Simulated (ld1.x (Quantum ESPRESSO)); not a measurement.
**Plane-wave convergence, PAW potential for Cr**

| Item | Value |
| --- | --- |
| Element | Cr |
| Generator | ld1.x (Quantum ESPRESSO) 7.5 |
| Type | PAW |
| Functional | LDA (PZ) |
| Relativity | scalar-relativistic |
| Frozen core | [Ar] |
| Valence charge | 6 |
| Reference configuration | 3d5 4s1 4p0 |
| Partial waves | 4s (bound): rcut 2.80, rcutus 3.10 bohr; 4s channel at 1.45 Ry: rcut 2.80, rcutus 3.10 bohr; 4p (bound, empty): rcut 2.50, rcutus 3.20 bohr; 4p channel at 0.8 Ry: rcut 2.50, rcutus 3.20 bohr; 3d (bound): rcut 1.25, rcutus 1.50 bohr; 3d channel at 0.9 Ry: rcut 1.25, rcutus 1.50 bohr |
| Local potential | all-electron potential smoothed inside 2.25 bohr (lloc = -2) |
| Core correction | a·sin(br)/r model core, default radius (ld1.x builds one for every PAW set, though the input has nlcc=.false.) |
| Augmentation charge | BESSEL, radius 1.00 bohr |

The pseudo-atom Hamiltonian at the reference potential is diagonalised in spherical Bessel functions j_l(qr) that vanish at 20 bohr, with q² up to the cutoff. All-electron valence levels (Ry): 4s -0.3086, 4p -0.0795, 3d -0.2301.

How do the lowest levels (Ry) of each channel move with the cutoff, and are there ghosts?

```tsv
cutoff (Ry)	s #1	p #1	d #1	f #1	Σ f·Δε (mRy)
8	-0.3086	-0.0795	0.0511	0.1076	1406.0
12	-0.3086	-0.0795	0.0492	0.1076	1396.7
15	-0.3086	-0.0795	0.0467	0.1076	1384.4
21	-0.3086	-0.0795	-0.0211	0.1076	1045.3
30	-0.3086	-0.0795	-0.1695	0.1076	303.1
40	-0.3086	-0.0795	-0.2256	0.1076	22.5
45	-0.3086	-0.0795	-0.2286	0.1076	7.4
55	-0.3086	-0.0795	-0.2295	0.1076	3.0
70	-0.3086	-0.0795	-0.2299	0.1076	1.2
80	-0.3086	-0.0795	-0.2300	0.1076	0.5
100	-0.3086	-0.0795	-0.2301	0.1076	0.3
400	-0.3086	-0.0795	-0.2301	0.1076	0.0
```

Result: no extra level below or beside the all-electron valence levels (s, p, d, f tested); 10 mRy is reached at 45 Ry and 1 mRy at 80 Ry.

Its largest configuration-test error is -3484 meV.

The calculation behind this took 2.2 s (wall time) on one thread (processor not recorded).
